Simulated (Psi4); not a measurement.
Here is a job for Psi4.
```
memory 2 GB

molecule mol {
1 2
C    -0.000000   -0.000000   -0.483127
N     0.000000    0.000000    0.641659
H    -0.000000   -0.000000   -1.592853
}

set {
  basis cc-pvtz
  reference uhf
  freeze_core true
}

energy('mp2')
print_variables()
```

**Question.** What number of basis functions does MP2/cc-pVTZ (Psi4) give?

**Answer.** 74

**Question.** Give the total energy at the level MP2/cc-pVTZ.

**Answer.** -92.7192 Eh

**Question.** Predict the MP2 correlation energy from MP2/cc-pVTZ.

**Answer.** -0.2656 Eh

**Question.** What SCF-reference <S^2> does MP2/cc-pVTZ give?

**Answer.** 1.012, well above the value of a pure doublet. The UHF reference is strongly spin-contaminated, and the MP2 energies built on it are less reliable for that.

**Question.** Predict the nuclear repulsion energy from MP2/cc-pVTZ.

**Answer.** 24.2786 Eh

These values belong to the state on which the SCF converged, which isn't shown to be the lowest.
